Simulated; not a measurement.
Compare A (`CC1B[SiH2]1`) with its isomer B (`B1C[SiH2]C1`).

Calculated with an electronic-structure code (gas phase, PBE0-D4/def2-TZVP geometries, no zero-point term in ΔE). CBS: MP2 limit from def2 TZ/QZ plus the TZ coupled-cluster correction, frozen cores. Functionals use def2-TZVPP.

Problem. Which isomer does CCSD(T)/CBS put lower? Give the gap. (Best estimate.)

Solution. The program gave: B, by 37.4 kcal/mol.

Problem. Give E(B) − E(A) in kcal/mol with BLYP-D4, B2PLYP, MP2/def2-TZVPP, CCSD/def2-TZVPP, ωB97M-V, r2SCAN-D4, LDA (SPW92). (An estimate is asked.)

Solution. The program gave: BLYP-D4 -33.1, B2PLYP -36.4, MP2/def2-TZVPP -38.5, CCSD/def2-TZVPP -38.0, ωB97M-V -38.8, r2SCAN-D4 -37.4, LDA (SPW92) -35.8. None reverses the order clearly.

Problem. Does the order hold for the free energy at 298.15 K (harmonic terms from PBE0-D4)? (An estimate is asked.)

Solution. The calculation gave: Yes: G(B) − G(A) = -36.7 kcal/mol.

Largest T1 diagnostic: 0.013.

From r2SCAN to r2SCAN0 (25 % exact exchange), in def2-TZVPP and without D4, E(B) − E(A) moves by −1.8 kcal/mol. Leaving LDA and LC-ωPBE aside and taking each functional with its dispersion term where it has one, the values, not all of them listed here, spread over 6.3 kcal/mol, from PBE-QIDH to BLYP-D4. LDA lies −1.9 kcal/mol from PBE without D4.

Wall times of runs on species here (11 atoms): BLYP-D4/def2-TZVPP single point (2 runs), 3.8 to 4 s each; r2SCAN-D4/def2-TZVPP single point (2 runs), 8 to 9.1 s each; wB97M-V/def2-TZVPP single point (2 runs), 18 to 24 s each; CCSD(T)/def2-TZVPP single point (2 runs), 8.8 to 9.8 min each. They ran on 2 threads of Arm Neoverse V1. The hosts were shared, and the program was a development build.
